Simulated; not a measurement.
At5+, configuration [Hg]. Method: Dirac Kohn-Sham, PBE, spin-unpolarised, spherical densities, finite nucleus; Fermi nuclear charge, rms radius 5.5391 fm; computed with a radial shooting solver on a logarithmic mesh with Libxc functionals.

Spin-orbit splittings of the eigenvalues, e(l+1/2) - e(l-1/2), with zeta = 2 splitting/(2l+1) and mean radii in bohr:

shell  occ.  splitting (eV)  zeta (eV)  <r> j=l-1/2  <r> j=l+1/2
2p        6            2600       1733      0.05196      0.06126
3p        6           586.1      390.7       0.1559       0.1728
3d       10           123.3      49.30       0.1498       0.1548
4p        6           146.4      97.58       0.3632       0.3982
4d       10           27.30      10.92       0.3999       0.4109
4f       14           6.499      1.857       0.4147       0.4206
5p        6           29.92      19.95       0.8336       0.9177
5d       10           4.034      1.614        1.084        1.116

Run time: the run behind this needed 0.22 s of wall time on one thread (processor not recorded).
